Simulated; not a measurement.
Relaxation of C2H6Si3 (drawn as [CH][SiH2][Si@@H]1C=[SiH]1). Method: PBE0/def2-TZVP, restricted.

Input:
```yaml
crystal:
  periodic: [false, false, false]
  atoms:
    - { symbol: C, position_ang: [-2.4604, -0.48, 1.0613] }
    - { symbol: Si, position_ang: [2.0816, 0.5969, -0.5702] }
    - { symbol: C, position_ang: [1.7232, -0.4491, 0.8533] }
    - { symbol: Si, position_ang: [0.4808, -0.5267, -0.5418] }
    - { symbol: Si, position_ang: [-1.3909, 0.5813, -0.0402] }
    - { symbol: H, position_ang: [-2.7142, -1.4217, 0.5326] }
    - { symbol: H, position_ang: [2.942, 1.5763, -1.2502] }
    - { symbol: H, position_ang: [2.017, -0.795, 1.838] }
    - { symbol: H, position_ang: [0.4873, -1.8058, -1.267] }
    - { symbol: H, position_ang: [-2.1191, 0.8973, -1.2777] }
    - { symbol: H, position_ang: [-1.0473, 1.8266, 0.6619] }
basis:
  gaussian: { orbitals: def2-TZVP }
hamiltonian:
  xc: pbe0
magnetization:
  spin_polarized: false
relax:
  f_tol: 0.004
  max_steps: 150
  escape_saddle: false
```

Output:

```
[...]
integrals: 0.15 GiB planned
1428 factors; their error is unknown
mean field: 1.33 GiB planned
mean field -25789.67923967 eV, -947.7532311853 hartree, gradient 1.3e-5 eV, S^2 0.000000; 0 other end points of the search recorded, 0 dependent functions left out
the calculation of the forces begins
reference -25789.67927765 eV, -947.7532325812 hartree; 30, 30 occupied and 179, 179 virtual orbitals, 1428 factors
relax step  30: F+E_penalty+E_count = -25789.67923967 eV  Δ(F+E_penalty+E_count) = +1.000e-2 eV  max|allowed force component| = 1.837e-1 eV/Å  Δτ_max = 0.1243 Å  (32 SCF iters, rejected (line search))
these checks for a lower state are left out or cut short: starts, cluster_reference, orbital_swaps, neighbouring_geometries, increment
integrals: 0.15 GiB planned
1428 factors; their error is unknown
mean field: 1.33 GiB planned
mean field -25789.69296901 eV, -947.7537357294 hartree, gradient 2.3e-5 eV, S^2 0.000000; 0 other end points of the search recorded, 0 dependent functions left out
the calculation of the forces begins
reference -25789.69300694 eV, -947.7537371233 hartree; 30, 30 occupied and 179, 179 virtual orbitals, 1428 factors
relax step  31: F+E_penalty+E_count = -25789.69296901 eV  Δ(F+E_penalty+E_count) = -3.729e-3 eV  max|allowed force component| = 5.036e-2 eV/Å  Δτ_max = 0.0608 Å  (31 SCF iters, accepted)
these checks for a lower state are left out or cut short: starts, cluster_reference, orbital_swaps, neighbouring_geometries, increment
integrals: 0.15 GiB planned
1428 factors; their error is unknown
mean field: 1.33 GiB planned
mean field -25789.69408234 eV, -947.7537766435 hartree, gradient 2.4e-5 eV, S^2 0.000000; 0 other end points of the search recorded, 0 dependent functions left out
the calculation of the forces begins
reference -25789.69412034 eV, -947.7537780400 hartree; 30, 30 occupied and 179, 179 virtual orbitals, 1428 factors
relax step  32: F+E_penalty+E_count = -25789.69408234 eV  Δ(F+E_penalty+E_count) = -1.113e-3 eV  max|allowed force component| = 6.735e-2 eV/Å  Δτ_max = 0.0841 Å  (31 SCF iters, accepted)
these checks for a lower state are left out or cut short: starts, cluster_reference, orbital_swaps, neighbouring_geometries, increment
integrals: 0.15 GiB planned
1428 factors; their error is unknown
mean field: 1.33 GiB planned
mean field -25789.69471075 eV, -947.7537997372 hartree, gradient 2.3e-5 eV, S^2 0.000000; 0 other end points of the search recorded, 0 dependent functions left out
the calculation of the forces begins
reference -25789.69474876 eV, -947.7538011340 hartree; 30, 30 occupied and 179, 179 virtual orbitals, 1428 factors
relax step  33: F+E_penalty+E_count = -25789.69471075 eV  Δ(F+E_penalty+E_count) = -6.284e-4 eV  max|allowed force component| = 5.818e-2 eV/Å  Δτ_max = 0.0484 Å  (32 SCF iters, accepted)
these checks for a lower state are left out or cut short: starts, cluster_reference, orbital_swaps, neighbouring_geometries, increment
integrals: 0.15 GiB planned
1428 factors; their error is unknown
mean field: 1.33 GiB planned
mean field evaluation 256: about -25789.6951 eV, gradient 8.7e-5 eV
mean field -25789.69511864 eV, -947.7538147268 hartree, gradient 2.3e-5 eV, S^2 0.000000; 0 other end points of the search recorded, 0 dependent functions left out
the calculation of the forces begins
reference -25789.69515665 eV, -947.7538161236 hartree; 30, 30 occupied and 179, 179 virtual orbitals, 1428 factors
relax step  34: F+E_penalty+E_count = -25789.69511864 eV  Δ(F+E_penalty+E_count) = -4.079e-4 eV  max|allowed force component| = 4.230e-2 eV/Å  Δτ_max = 0.0380 Å  (32 SCF iters, accepted)
these checks for a lower state are left out or cut short: starts, cluster_reference, orbital_swaps, neighbouring_geometries, increment
integrals: 0.15 GiB planned
1428 factors; their error is unknown
mean field: 1.33 GiB planned
mean field -25789.69517209 eV, -947.7538166910 hartree, gradient 2.3e-5 eV, S^2 0.000000; 0 other end points of the search recorded, 0 dependent functions left out
the calculation of the forces begins
reference -25789.69521007 eV, -947.7538180867 hartree; 30, 30 occupied and 179, 179 virtual orbitals, 1428 factors
relax step  35: F+E_penalty+E_count = -25789.69517209 eV  Δ(F+E_penalty+E_count) = -5.345e-5 eV  max|allowed force component| = 2.340e-2 eV/Å  Δτ_max = 0.0299 Å  (33 SCF iters, accepted)
these checks for a lower state are left out or cut short: starts, cluster_reference, orbital_swaps, neighbouring_geometries, increment
integrals: 0.15 GiB planned
1428 factors; their error is unknown
mean field: 1.33 GiB planned
mean field -25789.69530054 eV, -947.7538214114 hartree, gradient 2.3e-5 eV, S^2 0.000000; 0 other end points of the search recorded, 0 dependent functions left out
the calculation of the forces begins
reference -25789.69533854 eV, -947.7538228079 hartree; 30, 30 occupied and 179, 179 virtual orbitals, 1428 factors
relax step  36: F+E_penalty+E_count = -25789.69530054 eV  Δ(F+E_penalty+E_count) = -1.284e-4 eV  max|allowed force component| = 1.715e-2 eV/Å  Δτ_max = 0.0063 Å  (33 SCF iters, accepted)
these checks for a lower state are left out or cut short: starts, cluster_reference, orbital_swaps, neighbouring_geometries, increment
integrals: 0.15 GiB planned
1428 factors; their error is unknown
mean field: 1.33 GiB planned
mean field -25789.69532774 eV, -947.7538224111 hartree, gradient 2.3e-5 eV, S^2 0.000000; 0 other end points of the search recorded, 0 dependent functions left out
the calculation of the forces begins
reference -25789.69536573 eV, -947.7538238074 hartree; 30, 30 occupied and 179, 179 virtual orbitals, 1428 factors
relax step  37: F+E_penalty+E_count = -25789.69532774 eV  Δ(F+E_penalty+E_count) = -2.720e-5 eV  max|allowed force component| = 1.019e-2 eV/Å  Δτ_max = 0.0060 Å  (34 SCF iters, accepted)
these checks for a lower state are left out or cut short: starts, cluster_reference, orbital_swaps, neighbouring_geometries, increment
integrals: 0.15 GiB planned
1428 factors; their error is unknown
mean field: 1.33 GiB planned
mean field -25789.69534054 eV, -947.7538228816 hartree, gradient 2.4e-5 eV, S^2 0.000000; 0 other end points of the search recorded, 0 dependent functions left out
the calculation of the forces begins
reference -25789.69537853 eV, -947.7538242776 hartree; 30, 30 occupied and 179, 179 virtual orbitals, 1428 factors
relax step  38: F+E_penalty+E_count = -25789.69534054 eV  Δ(F+E_penalty+E_count) = -1.280e-5 eV  max|allowed force component| = 4.438e-3 eV/Å  Δτ_max = 0.0026 Å  (24 SCF iters, accepted)
these checks for a lower state are left out or cut short: starts, cluster_reference, orbital_swaps, neighbouring_geometries, increment
integrals: 0.15 GiB planned
1428 factors; their error is unknown
mean field: 1.33 GiB planned
mean field evaluation 288: about -25789.6953 eV, gradient 1.3e-1 eV
mean field -25789.69534932 eV, -947.7538232043 hartree, gradient 2.2e-5 eV, S^2 0.000000; 0 other end points of the search recorded, 0 dependent functions left out
the calculation of the forces begins
reference -25789.69538730 eV, -947.7538245999 hartree; 30, 30 occupied and 179, 179 virtual orbitals, 1428 factors
relax step  39: F+E_penalty+E_count = -25789.69534932 eV  Δ(F+E_penalty+E_count) = -8.780e-6 eV  max|allowed force component| = 2.688e-3 eV/Å  Δτ_max = 0.0037 Å  (24 SCF iters, accepted)
integrals: 0.15 GiB planned
1428 factors; their error is unknown
mean field: 1.33 GiB planned
mean field -25789.69534932 eV, -947.7538232043 hartree, gradient 2.2e-5 eV, S^2 0.000000; 1 other end points of the search recorded, 0 dependent functions left out
the calculation of the forces begins
reference -25789.69538730 eV, -947.7538245999 hartree; 30, 30 occupied and 179, 179 virtual orbitals, 1428 factors
Total energy: -25789.69538730 eV, -947.7538245999 hartree
Atom 0 at    -1.325228    -0.509508    -0.434797 Å, force     0.001459     0.002688     0.001353 eV/Å
Atom 1 at     2.264869     0.037428    -0.729131 Å, force     0.000806     0.000179     0.001506 eV/Å
Atom 2 at     1.585629    -0.087129     0.844429 Å, force     0.000733    -0.000032    -0.001655 eV/Å
Atom 3 at     0.400038    -1.059387    -0.177089 Å, force    -0.001382    -0.001136    -0.000350 eV/Å
Atom 4 at    -1.940750     0.976090     0.135820 Å, force     0.001365    -0.001688     0.000021 eV/Å
Atom 5 at    -2.016106    -1.198882    -0.915790 Å, force    -0.002377    -0.001705    -0.001182 eV/Å
Atom 6 at     3.418823     0.834681    -1.251212 Å, force     0.000218     0.000500    -0.000278 eV/Å
Atom 7 at     1.663000     0.202759     1.885120 Å, force     0.000146     0.000623     0.000808 eV/Å
Atom 8 at     0.414196    -2.549203    -0.177010 Å, force     0.000024     0.000173     0.000091 eV/Å
Atom 9 at    -3.360797     1.372192    -0.001816 Å, force    -0.001134     0.000745    -0.000067 eV/Å
Atom 10 at    -1.103674     1.981057     0.821475 Å, force     0.000143    -0.000348    -0.000246 eV/Å
Dipole moment:    -0.272238     0.294937    -0.022131 e Å
```

Vibrations at the relaxed geometry, end of the output:

```
Atom 3 at     0.400038    -1.059387    -0.177089 Å, force    -0.001296    -0.001087    -0.000355 eV/Å
Atom 4 at    -1.940750     0.976090     0.135820 Å, force     0.001330    -0.001747     0.000069 eV/Å
Atom 5 at    -2.016106    -1.198882    -0.915790 Å, force    -0.002380    -0.001711    -0.001173 eV/Å
Atom 6 at     3.418823     0.834681    -1.251212 Å, force     0.000208     0.000507    -0.000259 eV/Å
Atom 7 at     1.663000     0.202759     1.885120 Å, force     0.000117     0.000598     0.000800 eV/Å
Atom 8 at     0.414196    -2.549203    -0.177010 Å, force    -0.000001     0.000182     0.000116 eV/Å
Atom 9 at    -3.360797     1.372192    -0.001816 Å, force    -0.001128     0.000750    -0.000066 eV/Å
Atom 10 at    -1.103673     1.981057     0.821475 Å, force     0.000166    -0.000352    -0.000281 eV/Å
Dipole moment:    -0.272239     0.294939    -0.022131 e Å
Vibrations: 64.02 102.81 158.36 281.82 319.53 349.34 399.82 516.74 540.52 587.45 655.77 712.42 735.71 750.79 763.00 855.94 891.70 941.15 955.80 1022.18 1151.98 2151.57 2186.07 2256.71 2289.36 3170.18 3211.57 cm⁻¹, zero-point energy 1.737161 eV
```

Outcome: it rearranges (lost Si4–Si5; formed C1–Si4), SMILES [SiH2]=C[Si@@H]1C=[SiH]1; minimum. Another start of this set ends 42.2 kcal/mol lower at this level (bonds 3 C–H, 4 C–Si, 3 H–Si, 2 Si–Si; C1). Bonds are judged by distance (1.2 times the sum of covalent radii, 1.32 for bridging hydrogen, 1.5 where pieces are held stiffly; atoms across a flat four-ring of two O, N, S or halogen bridges, and doubly bridged s-block atoms, are not joined). Atom labels in these lines count from 1, the log counts from 0.
